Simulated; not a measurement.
The numbers below are computed, except where a source is named.
Ionisation of the actinium ion Ac21+, [Xe] 4f14, to [Kr] 4d10 4f14 5s2 5p5 as the strength of local exchange is varied. Level of theory: scalar-relativistic Kohn-Sham, Slater X-alpha exchange (alpha = 2/3 is LDA exchange), no correlation, spin-polarised, spherical densities, point nucleus (a radial shooting solver on a logarithmic mesh with Libxc functionals).

alpha  E(Ac21+) (hartree)  exchange (hartree)  IE (eV)  -e of the level emptied (eV)  <r> of it (bohr)
0.651         -25514.9174           -395.8712   602.96                   588.59 (5p)            0.7426
0.667         -25524.7236           -405.7409   603.93                   589.57 (5p)            0.7421
0.678         -25531.4674           -412.5302   604.59                   590.24 (5p)            0.7416
0.685         -25535.7597           -416.8524   605.02                   590.67 (5p)            0.7414
0.7           -25544.9597           -426.1184   605.93                   591.60 (5p)            0.7408
0.702         -25546.1866           -427.3543   606.05                   591.72 (5p)            0.7408
0.938         -25691.3331           -573.9306   620.45                   606.32 (5p)            0.7322

NIST Atomic Spectra Database: 610 +/- 30 eV (theoretical). The Delta-SCF value meets it near alpha = 0.77. Open shells are spherical and high-spin; term and fine-structure splittings are not resolved. Spin-orbit splitting is averaged out at the scalar-relativistic level.

Beside tabulated values, note that scalar-relativistic runs lack spin-orbit coupling.

Cost: 14 timed runs behind this needed 0.22 to 0.34 s of wall time each (median 0.26 s), on one thread (processor not recorded).
